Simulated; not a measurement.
Species: Mn13+. Configuration: [Ne] 3s2.

All-electron calculation, scalar-relativistic Kohn-Sham, exchange-only B88, spin-unpolarised, spherical densities, finite nucleus; Fermi nuclear charge, rms radius 3.7057 fm. Program: a radial shooting solver on a logarithmic mesh with Libxc functionals.

Energy parts (eV):
| part | energy |
|---|---|
| total | -29513.593 |
| kinetic | 29884.470 |
| electron-nucleus | -65437.059 |
| Hartree | 7146.006 |
| exchange | -1107.009 |

Orbitals (lengths in bohr, moments of r in powers of bohr):
| orbital | occ. | eigenvalue (eV) | <r> |
|---|---|---|---|
| 1s | 2 | -6823.562 | 0.06088 |
| 2s | 2 | -1115.763 | 0.2762 |
| 2p | 6 | -1005.437 | 0.2434 |
| 3s | 2 | -388.9496 | 0.7199 |
| 3p | 0 | -355.9557 | 0.7150 |
| 3d | 0 | -308.8977 | 0.6660 |
| 4s | 0 | -194.2501 | 1.396 |
| 4f | 0 | -155.4241 | 1.269 |

The highest occupied level is 3s at -388.95 eV. The electron density at the nucleus is 1.337e+04 e/bohr^3 (large components only). Summed over all electrons, <r^2> = 1.802 bohr^2, which gives a Langevin (diamagnetic) susceptibility term of -1.43 x 10^-6 cm^3/mol.

The run behind this took 0.05 s of wall time on one thread (processor not recorded).
